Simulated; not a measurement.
Numerical settings for neutral curium, [Rn] 5f7 6d1 7s2. Method: scalar-relativistic Kohn-Sham, BLYP, spin-polarised, spherical densities, finite nucleus; open shells are filled with parallel spins first (spin-orbit coupling, left out, can overturn this in heavy ions); Fermi nuclear charge, rms radius 5.8153 fm; computed with a radial shooting solver on a logarithmic mesh with Libxc functionals. The defaults (mesh step 0.008 in ln r, mesh end at 40 bohr or more with all orbitals vanishing there, Anderson mixing 0.5 over 9 steps, residual threshold near 1e-9 with the energy settled to 1e-9 hartree or 1e-11 of itself, here a cap of 76 iterations) give E = -31200.822 hartree and 6d at -2.229 eV in 16 iterations. Run on one thread of a shared host, so times are rough (Intel(R) Xeon(R) 6975P-C): 0.29 s of CPU time, 0.3 s wall, 16 iterations on 2440 mesh points. One setting is changed at a time: mesh step in ln r 0.08; mesh step in ln r 0.2; mesh step in ln r 0.005; mesh end (bohr) 2; mesh end (bohr) 5; residual threshold 1e-13; residual threshold 0.1; mixing 2.5; linear mixing, mixing 0.8; linear mixing, mixing 1; mixing history 2; iteration cap 2. Which runs fail to converge, and which converge to a wrong energy?

Answer. Not converged within the cap: mesh step in ln r 0.08; mesh step in ln r 0.2; mesh end (bohr) 2; linear mixing, mixing 0.8; linear mixing, mixing 1; iteration cap 2. Settled on a wrong energy, with an occupied level pushed above zero by the early mesh end: mesh end (bohr) 5 (+0.315 hartree). Apart from these: no run marked as converged misses the energy by more than 1 mhartree.
